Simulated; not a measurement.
Rf2+, 102 electrons, occupied as [Rn] 5f14 7s2 6d(up 0, down 0).

Calculated with a radial shooting solver on a logarithmic mesh with Libxc functionals: scalar-relativistic Kohn-Sham, BLYP, spin-polarised, spherical densities, finite nucleus; Fermi nuclear charge, rms radius 5.95 fm (estimated from 0.836 A^(1/3) + 0.57 fm).

Energy parts (hartree):
total: -38461.6470
kinetic: 48105.3770
electron-nucleus: -99934.3306
Hartree: 13960.7379
exchange-correlation: -593.4312

Orbitals (lengths in bohr, moments of r in powers of bohr; r(90%) holds 90 % of the orbital's charge):
| orbital | occ. | eigenvalue (hartree) | <r> | r(90%) |
|---|---|---|---|---|
| 1s | 2 | -5794.473 | 0.01124 | 0.0211 |
| 2s | 2 | -1139.246 | 0.04712 | 0.0742 |
| 2p | 6 | -897.9129 | 0.04576 | 0.0751 |
| 3s | 2 | -299.0363 | 0.1222 | 0.180 |
| 3p | 6 | -233.8179 | 0.1295 | 0.194 |
| 3d | 10 | -187.7338 | 0.1187 | 0.183 |
| 4s | 2 | -81.97331 | 0.2615 | 0.374 |
| 4p | 6 | -60.78979 | 0.2876 | 0.414 |
| 4d | 10 | -43.22668 | 0.2969 | 0.437 |
| 4f | 14 | -25.92983 | 0.2851 | 0.436 |
| 5s | 2 | -19.92945 | 0.5252 | 0.739 |
| 5p | 6 | -13.04646 | 0.5997 | 0.851 |
| 5d | 10 | -6.90970 | 0.6881 | 0.997 |
| 6s | 2 | -3.52030 | 1.139 | 1.62 |
| 6p | 6 | -1.90049 | 1.443 | 2.08 |
| 5f | 14 | -1.32385 | 0.9366 | 1.47 |
| 7s | 2 | -0.74637 | 2.831 | 4.04 |
| 6d | 0 | -0.66830 | 2.239 | 3.39 |

The highest occupied level is 7s at -20.310 eV. The density falls to 0.001 e/bohr^3 at r = 4.25 bohr. Summed over all electrons, <r^2> = 61.34 bohr^2, which gives a Langevin (diamagnetic) susceptibility term of -48.6 x 10^-6 cm^3/mol.

Time and hardware: the run behind this needed 0.34 s of wall time on one thread (processor not recorded).
